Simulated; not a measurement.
Consider the formal exchange of groups at the In–C bond: `C[CH2][In]([F])[SH]` + `C=C(O)Cl` → `[OH][In]([F])[SH]` + `C=C(Cl)CC`.

Program: an electronic-structure code. Geometries: PBE0-D4/def2-TZVP. ΔE: electronic, gas phase. CBS: MP2 limit from def2 TZ/QZ plus the TZ coupled-cluster correction, frozen cores. DFT in def2-TZVPP. B3LYP here is the variant with VWN-RPA as its local correlation; programs differ in this. def2 core potentials past Kr. For In outer-core shells are correlated without core-valence functions, which leaves a few kJ/mol of doubt a bond. One conformer a species, not always the lowest.

`C[CH2][In]([F])[SH]`:

Cartesian coordinates in Å:
```
C -0.476 1.405 0.355
C 0.274 0.242 0.985
In 0.524 -1.461 -0.296
F 1.485 -3.010 0.425
S -0.123 -1.958 -2.527
H -0.567 2.236 1.061
H -1.488 1.125 0.054
H 0.034 1.789 -0.532
H 1.283 0.528 1.294
H -0.232 -0.133 1.878
H -0.714 -0.762 -2.698
```

`C=C(O)Cl`:

Z-matrix (Å, degrees):
```
C
C 1 1.327
H 1 1.078 2 120.8
H 1 1.083 2 120.4 3 -180.0
O 2 1.343 1 127.4 3 180.0
Cl 2 1.717 1 122.4 3 -0.0
H 5 0.964 2 108.5 1 -0.0
```

`[OH][In]([F])[SH]`:

Cartesian coordinates in Å:
```
O 1.178 -0.789 -1.479
In 0.050 -0.022 -0.068
F -0.312 1.874 -0.355
S -0.874 -1.047 1.827
H 1.409 -0.124 -2.134
H -1.451 0.108 2.210
```

`C=C(Cl)CC`:

```xyz
12

C    -1.006    1.419   -0.977
C     0.065    0.842   -0.454
Cl    1.369    1.829    0.144
C     0.288   -0.626   -0.310
C     0.365   -1.093    1.138
H    -1.104    2.494   -1.047
H    -1.815    0.803   -1.350
H    -0.529   -1.136   -0.828
H     1.215   -0.892   -0.831
H     0.531   -2.171    1.182
H     1.184   -0.602    1.665
H    -0.563   -0.867    1.668
```

| level | ΔE (kJ/mol) | difference from CCSD(T)/CBS |
| --- | --- | --- |
| PBE-D4 | -66.8 | 18.6 |
| r2SCAN-D4 | -72.4 | 13.0 |
| PBE0-D4 | -69.0 | 16.4 |
| B3LYP-D4 | -74.7 | 10.7 |
| ωB97X-V | -78.2 | 7.2 |
| ωB97M-V | -76.0 | 9.4 |
| B2PLYP | -79.1 | 6.3 |
| PBE | -64.8 | 20.6 |
| r2SCAN | -71.9 | 13.5 |
| PBE0 | -67.3 | 18.1 |
| B3LYP | -71.6 | 13.8 |
| HF/def2-TZVPP | -84.6 | 0.8 |
| MP2/def2-TZVPP | -83.8 | 1.6 |
| SCS-MP2/def2-TZVPP | -85.2 | 0.2 |
| CCSD/def2-TZVPP | -80.7 | 4.7 |
| CCSD(T)/def2-TZVPP | -80.6 | 4.8 |
| HF/def2-QZVPP | -85.5 | -0.1 |
| MP2/def2-QZVPP | -86.9 | -1.5 |
| SCS-MP2/def2-QZVPP | -88.4 | -3.0 |
| HF/CBS(def2) | -85.7 | -0.3 |
| MP2/CBS(def2) | -88.6 | -3.2 |
| CCSD/CBS(def2) | -85.4 | 0.0 |
| CCSD(T)/CBS | -85.4 | 0 |

Largest T1 diagnostic among the species: 0.016.

The D4 term adds −3.1 kJ/mol with B3LYP and −1.7 kJ/mol with PBE0; it sums over pairs of atoms, weighted by their polarisabilities, and B3LYP, whose exchange is more repulsive, gets the larger term.

CCSD(T)/CBS has its own doubt, a few kJ/mol and more with outer-core shells, so smaller differences from it don't rank the levels.

Wall-clock times of runs on species here (6 to 12 atoms): PBE-D4/def2-TZVPP single point (4 runs), 1.2 to 5.5 s each; B3LYP-D4/def2-TZVPP single point (4 runs), 1.8 to 11 s each; wB97X-V/def2-TZVPP single point (4 runs), 3.3 to 17 s each; wB97M-V/def2-TZVPP single point (4 runs), 4.2 to 25 s each; PBE0-D4/def2-TZVP relaxation (4 runs), 10 s to 4.1 min each; PBE0-D4/def2-TZVP vibrational analysis (3 runs), 44 s to 6.2 min each. They ran on 2 to 4 threads of various AMD EPYC, Arm Neoverse and Intel Xeon processors (where recorded). Some hosts were shared with other jobs. The program was a development build.
